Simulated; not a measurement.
One start relaxed at several levels (unnamed code in def2-TZVP; correlated levels with the program's default frozen cores; the program runs unrestricted): ZnH, multiplicity 4.

```xyz
2

Zn     0.5991     0.1414    -0.6135
H     -0.5991    -0.1414     0.6135
```
Charge 0, spin multiplicity 4.

CCSD(T) started from a stationary point reached with PBE0/def2-TZVP. Bonds are judged by distance (1.2 times the sum of covalent radii, 1.32 for bridging hydrogen, 1.5 where pieces are held stiffly; atoms across a flat four-ring of two O, N, S or halogen bridges, and doubly bridged s-block atoms, are not joined).

The multiplicity alone is fixed; the levels may sit in different spatial states.

```
level                                                first stationary point  lowering from it (kcal/mol)                                   final structure  point group  lowest mode (cm⁻¹)  rough cost (core-s, shared machine)
------------  -------------------------------------------------------------  ---------------------------  ------------------------------------------------  -----------  ------------------  -----------------------------------
PBE           shallow minimum of a very loose contact (lowest mode 67 cm⁻¹)                          0.0   separated Zn + H (closest contact Zn···H 3.8 Å)          C∞v                  67                                   20
r2SCAN                                  minimum of the loosely bound pieces                          0.0  complex of Zn + H (closest contact Zn···H 3.3 Å)          C∞v                 113                                   20
B3LYP (VWN5)  shallow minimum of a very loose contact (lowest mode 13 cm⁻¹)                          0.0   separated Zn + H (closest contact Zn···H 5.6 Å)          C∞v                  13                                   30
PBE0          shallow minimum of a very loose contact (lowest mode 60 cm⁻¹)                          0.0   separated Zn + H (closest contact Zn···H 4.0 Å)          C∞v                  60                                   30
CCSD(T)       shallow minimum of a very loose contact (lowest mode 70 cm⁻¹)                          0.0   separated Zn + H (closest contact Zn···H 4.0 Å)          C∞v                  70       300 (from a pre-relaxed start)
```

Which piece holds the spin is not read from the run. Distances between the pieces and their soft modes are only loosely converged.
PBE: At this level the state lies 115.6 kcal/mol above the end found at multiplicity 2.
PBE, r2SCAN, B3LYP (VWN5), PBE0: At the end point <S²> = 3.75.
r2SCAN: At this level the state lies 114.2 kcal/mol above the end found at multiplicity 2.
B3LYP (VWN5): At this level the state lies 117.2 kcal/mol above the end found at multiplicity 2.
PBE0: At this level the state lies 110.4 kcal/mol above the end found at multiplicity 2.
CCSD(T): At this level the state lies 106.3 kcal/mol above the end found at multiplicity 2.
CCSD(T): At the end point <S²> of the reference = 3.75.
CCSD(T): Frozen core orbitals: 5, fewer than the noble-gas cores hold.
